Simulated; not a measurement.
Program: an electronic-structure code. Geometries: PBE0-D4/def2-TZVP. ΔE: electronic, gas phase. CBS: MP2 limit from def2 TZ/QZ plus the TZ coupled-cluster correction, frozen cores. This one scheme is used for every species. One conformer a species, not always the lowest.

Consider the ligand exchange at a B–C bond: `BCBF` + `N=CO` → `BN=CO` + `CBF`.

| species | CCSD(T)/CBS(def2) energy (Eh) |
| --- | --- |
| `BCBF` | -190.47993 |
| `N=CO` | -169.71775 |
| `BN=CO` | -195.12883 |
| `CBF` | -165.10297 |

**Question.** Work out ΔE.

**Answer.** ΔE = (-195.12883) + (-165.10297) − (-190.47993) − (-169.71775) = -0.03412 Eh = -89.6 kJ/mol.

Largest T1 diagnostic among the species: 0.015.

From r2SCAN to r2SCAN0 (25 % exact exchange), in def2-TZVPP and without D4, ΔE moves by +4.0 kJ/mol. In def2-TZVPP, CCSD(T) changes the Hartree–Fock value by −3.7 kJ/mol (the triples alone add −1.5 kJ/mol) and MP2 changes it by −5.5 kJ/mol.

Wall-clock times of runs on species here: PBE0-D4/def2-TZVP vibrational analysis (4 runs), 23 s to 2 min each. They ran on 2 threads of various AMD EPYC and Arm Neoverse processors. Shared hosts; development build.
